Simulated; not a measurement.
`BC(C)(Cl)C=O` + `C#CO` → `C#COC=O` + `BC(C)Cl`  (substitution at a C–C bond)

Calculated with an electronic-structure code (gas phase, PBE0-D4/def2-TZVP geometries, no zero-point term in ΔE). CCSD(T)/CBS is the MP2 limit (def2-TZVPP, def2-QZVPP) plus CCSD(T) − MP2 in def2-TZVPP, frozen cores. This one scheme is used for every species. DFT in def2-TZVPP. One conformer a species, not always the lowest. Close contacts that the SMILES don't draw, and that count in the energies: Cl···B 2.09 Å in `BC(C)(Cl)C=O`; Cl···B 2.13 Å in `BC(C)Cl`.

| level | ΔE (kcal/mol) | difference from CCSD(T)/CBS |
| --- | --- | --- |
| LDA (SPW92) | -2.5 | -0.5 |
| PBE-D4 | -3.1 | -1.1 |
| PBE0-D4 | -2.4 | -0.4 |
| r2SCANh-D4 | -3.1 | -1.1 |
| r2SCAN0-D4 | -2.7 | -0.7 |
| CAM-B3LYP-D4 | -3.8 | -1.8 |
| B2PLYP | -4.2 | -2.2 |
| PBE-QIDH | -2.4 | -0.4 |
| PBE | -4.0 | -2.0 |
| revPBE | -4.7 | -2.7 |
| r2SCANh | -3.4 | -1.4 |
| BHLYP | -4.4 | -2.4 |
| HF/def2-SVP | -5.6 | -3.6 |
| MP2/def2-TZVPP | -2.0 | 0.0 |
| CCSD(T)/def2-TZVPP | -2.5 | -0.5 |
| CCSD/CBS(def2) | -2.2 | -0.2 |
| CCSD(T)/CBS | -2.0 | 0 |

Largest T1 diagnostic among the species: 0.016.

From BLYP to BHLYP (50 % exact exchange), in def2-TZVPP and without D4, ΔE moves by +1.7 kcal/mol. The D4 term adds +1.4 kcal/mol with B3LYP and +0.8 kcal/mol with PBE0; it sums over pairs of atoms, weighted by their polarisabilities, and B3LYP, whose exchange is more repulsive, gets the larger term. Leaving LDA and LC-ωPBE aside and taking each functional with its dispersion term where it has one, the values, not all of them listed here, spread over 1.9 kcal/mol, from BLYP-D4 to PBE0-D4. LDA lies +1.5 kcal/mol from PBE without D4.

CCSD(T)/CBS has its own doubt, a few kJ/mol and more with outer-core shells, so smaller differences from it don't rank the levels.

B3LYP here is the variant with VWN-RPA as its local correlation; programs differ in this.

Wall times of runs on species here (5 to 12 atoms): BLYP-D4/def2-TZVPP single point (4 runs), 0.4 to 4.7 s each; LC-wPBE/def2-TZVPP single point (4 runs), 0.55 to 5.5 s each; r2SCAN0-D4/def2-TZVPP single point (4 runs), 1 to 11 s each; r2SCANh-D4/def2-TZVPP single point (4 runs), 1 to 11 s each; MP2/def2-QZVPP single point (2 runs), 34 to 42 s each; PBE0-D4/def2-TZVP vibrational analysis (3 runs), 10 s to 4.3 min each. They ran on 2 to 4 threads of Arm Neoverse N1 or Arm Neoverse V2 (where recorded). Some hosts were shared, so the times are rough. The program was a development build.
